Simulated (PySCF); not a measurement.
PySCF input:

```python
from pyscf import gto, scf, dft

mol = gto.M(
    atom='''
    F     0.00000000    0.00000000    0.00000000
    ''',
    basis='def2-tzvpd',
    charge=0,
    spin=1,
    symmetry='D2h',
    verbose=4,
)

mf = dft.UKS(mol, xc='pbe0').density_fit(auxbasis='def2-universal-jkfit')
mf.grids.level = 3
mf.conv_tol = 1e-9
mf.max_cycle = 100
mf.max_memory = 1500
mf.kernel()
if not mf.converged:
    mf = mf.newton()
    mf.kernel(mf.make_rdm1())
mf.analyze()
```

**Question.** Predict the final energy.

**Answer.** -99.67704 Eh (PBE0/def2-TZVPD).
